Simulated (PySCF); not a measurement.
Job file and geometry (Å, from GFN2-xTB) of an NMR shielding run on SMILES [SiH3]O[Si@@H]1O[SiH2][GeH2][O]1, GeH8O3Si3, GIAO PBE0/pcSseg-1 NMR shielding, non-relativistic, gas phase in PySCF 2.14.0, density-fitted response routines; density fitting, a coarse starting grid and PySCF grid level 2 are the driver's defaults:

```
$ OMP_NUM_THREADS=1 python probes_run.py task.json out

{"job": {"kind": "nmr", "xc": "PBE0", "basis": "pcSseg-1"}, "charge": 0, "multiplicity": 1}
Si    -2.499684    -0.568869    -0.433688
O     -1.638356    -0.418291     0.935424
Si    -0.138362    -0.124859     1.440905
O      0.282228     1.371827     0.884283
Si     1.340911     1.629424    -0.297501
Ge     2.060649    -0.614931    -0.518396
O      0.926614    -1.145859     0.812255
H     -1.876576    -1.564414    -1.310338
H     -2.543583     0.731152    -1.111803
H     -3.798744    -0.985556     0.083429
H     -0.106426    -0.084824     2.879605
H      2.368550     2.519977     0.233943
H      0.626196     2.094458    -1.485255
H      1.643587    -1.584818    -1.625449
H      3.348582    -1.246429     0.008639
```

Problem. What does the program print?

Solution. 
```
coarse grid: 61968 points
cycle   1  E = -3174.7144183735  dE =  4.060e-01  |g| = 1.521e+00  |ddm| = 3.857e+00
cycle   2  E = -3174.0056042149  dE =  7.088e-01  |g| = 2.404e+00  |ddm| = 2.791e+00
cycle   3  E = -3175.0204254132  dE = -1.015e+00  |g| = 2.843e-01  |ddm| = 2.195e+00
cycle   4  E = -3175.0334284159  dE = -1.300e-02  |g| = 1.303e-01  |ddm| = 2.885e-01
cycle   5  E = -3175.0356033016  dE = -2.175e-03  |g| = 4.680e-02  |ddm| = 1.120e-01
cycle   6  E = -3175.0359944987  dE = -3.912e-04  |g| = 8.173e-03  |ddm| = 3.788e-02
cycle   7  E = -3175.0360027473  dE = -8.249e-06  |g| = 2.661e-03  |ddm| = 7.586e-03
final grid: 125416 points
cycle   8  E = -3175.0360966686  dE =  8.379e-07  |g| = 3.632e-03  |ddm| = 5.010e-03
cycle   9  E = -3175.0360935786  dE =  3.090e-06  |g| = 5.658e-03  |ddm| = 6.097e-03
cycle  10  E = -3175.0360987833  dE = -5.205e-06  |g| = 4.913e-04  |ddm| = 3.754e-03
cycle  11  E = -3175.0360988256  dE = -4.229e-08  |g| = 7.409e-05  |ddm| = 4.405e-04
cycle  12  E = -3175.0360988263  dE = -6.658e-10  |g| = 1.746e-05  |ddm| = 5.620e-05
converged SCF energy = -3175.0360988263

GIAO shielding tensors (ppm)
atom      isotropic    diamagn.    paramagn.     s11        s22        s33       span
  0 Si     394.170     880.264    -486.094    359.052    360.800    462.657    103.605
  1 O      277.573     401.396    -123.823    243.670    287.001    302.048     58.378
  2 Si     404.133     883.115    -478.982    387.004    389.729    435.665     48.661
  3 O      268.014     401.988    -133.974    199.089    288.736    316.218    117.129
  4 Si     388.742     880.821    -492.079    346.769    352.400    467.056    120.287
  5 Ge    1403.410    2760.491   -1357.081   1281.203   1291.487   1637.540    356.337
  6 O      282.218     404.561    -122.343    201.560    313.448    331.645    130.085
  7 H       26.505      31.094      -4.589     22.627     26.067     30.821      8.194
  8 H       26.504      30.678      -4.174     22.839     25.577     31.094      8.255
  9 H       26.620      28.524      -1.904     22.656     24.527     32.677     10.021
 10 H       27.432      29.653      -2.221     23.320     24.020     34.956     11.635
 11 H       26.202      28.147      -1.945     22.448     23.711     32.447     10.000
 12 H       26.140      29.688      -3.547     22.744     24.027     31.650      8.906
 13 H       25.910      30.690      -4.780     19.212     22.128     36.390     17.178
 14 H       25.904      28.983      -3.079     19.016     21.604     37.092     18.076
```

Relativistic effects, spin–orbit coupling among them, are left out; they matter for Ge and for the light atoms bonded to it.

Size and cost of the density-fitted run: 204 basis functions, 72 s wall time on 1 thread of an Arm Neoverse N1, shared host; peak memory 0.86 GiB.
